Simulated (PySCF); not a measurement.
Task: Write Cartesian coordinates for cis-RuMe2(CO)4, `[CH3][Ru]([CH3])(<-[C-]#[O+])(<-[C-]#[O+])(<-[C-]#[O+])<-[C-]#[O+]` as optimised with PBE0-D3(BJ)/def2-SVP. (Singlet state.)

Result: 
```
atom  x, y, z in Å
Ru1   -0.4068    0.0043   -0.4084
C2    -0.3475   -0.0274    1.7818
H3    -1.2282   -0.5270    2.2104
H4    -0.3084    0.9890    2.1985
H5     0.5552   -0.5596    2.1118
C6    -0.2481   -0.0008   -2.3398
O7    -0.1156   -0.0075   -3.4720
C8     1.7815    0.0081   -0.3075
H9     2.2284    0.5996   -1.1194
H10    2.1910   -1.0095   -0.3785
H11    2.0977    0.4344    0.6544
C12   -2.3416    0.0353   -0.2971
O13   -3.4768    0.0604   -0.1971
C14   -0.1665    1.9061   -0.1978
O15    0.0365    3.0091   -0.0085
C16   -0.2262   -1.9044   -0.1845
O17   -0.0532   -3.0108    0.0140
```

Any rigid rotation of these coordinates is as good. Atoms count from 1 in this order. All 4 C–O bonds measure 1.137 to 1.140 Å. Ru1 (ruthenium bonded to 6 C) is distorted octahedral (the three widest angles are 174.0°, 173.7° and 162.0°, the others run from 82.4° to 98.0°). The C–Ru distances run from 1.928 Å (Ru1–C14) to 2.191 Å (Ru1–C2), a spread of 0.263 Å. Of the pairs four or more bonds apart, H5···H11 is among the closest relative to their van der Waals radii: 2.34 Å, 98 % of the sum of Bondi's values.

Bonds between heavy atoms (Å): Ru1–C2 2.191, Ru1–C6 1.938, Ru1–C8 2.191, Ru1–C12 1.938, Ru1–C14 1.928, Ru1–C16 1.930, C6–O7 1.140, C12–O13 1.140, C14–O15 1.137, C16–O17 1.137.

The calculation used PBE0-D3(BJ)/def2-SVP geometry optimisation, gas phase, def2 core potentials past Kr in PySCF.

Point group: near C2, missed by 0.11 Å at most; the miss may be what the optimiser left on a soft mode. Whether it is a minimum is left open (no frequencies).

Run time: the PBE0-D3(BJ)/def2-SVP geometry optimisation behind this (17 atoms in its input) took 4.7 min of wall time on one thread of Arm Neoverse V1, with a peak memory of 0.95 GiB. The host was shared, so the time is rough.
